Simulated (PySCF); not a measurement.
# Two-component Hartree-Fock for Db⁹⁶⁺ (dubnium, charge +96)

Start: [He] 2s2 2p5; 2p1/2 filled at m_j = -1/2, +1/2; 2p3/2 filled at m_j = -1/2, +1/2, +3/2. Calculated with PySCF 2.14 in an uncontracted even-tempered set (16 s from 110 bohr⁻², ratio 2.4; 14 p from 140 bohr⁻², ratio 2.4; 5 d from 460 bohr⁻², ratio 2.6; 4 f from 690 bohr⁻², ratio 2.6): generalised Hartree-Fock with the X2C-1e Hamiltonian and a Gaussian nucleus; one run each with spin-orbit coupling (SO) switched off, then screened by Boettger's factors.

```
spinor shell  electrons  ε, spin-free (eV)  ε, screened SO (eV)  weight of nominal j (screened SO)  rms radius, screened SO (bohr)
       1s1/2          2          -173698.9            -173506.0                              1.000                          0.0122
       2s1/2          2           -42985.0             -42930.6                              1.000                          0.0491
       2p1/2          2           -36208.5             -42163.5                              1.000                          0.0404
       2p3/2          3           -36208.5             -34339.8                              1.000                          0.0512
```

```csv
quantity,spin-free,screened SO
E (hartree),-23489.86859,-23728.29491
M_J,3/2,3/2
⟨J²⟩,3.750,3.750
⟨L²⟩,2.000,2.143
⟨S²⟩,0.750,0.893
```

Each row is a mean over spinors that exchange with the open shell spreads, by up to 104.59 eV (2s1/2).

Breit and QED terms are absent; they matter most for the inner s and p1/2 levels.

Densities and radii are taken from the X2C orbitals without a picture-change correction, which distorts them close to the nucleus.

Without spin-orbit coupling the j labels of p, d and f shells carry no meaning; the spin-free column gives the mean over the occupied spinors of each nl shell.

Run times: two timed runs behind this needed 6 s of wall time each, on one thread of Arm Neoverse N1. The hosts were shared with other jobs. Work shared with other runs, such as the integrals, isn't counted.
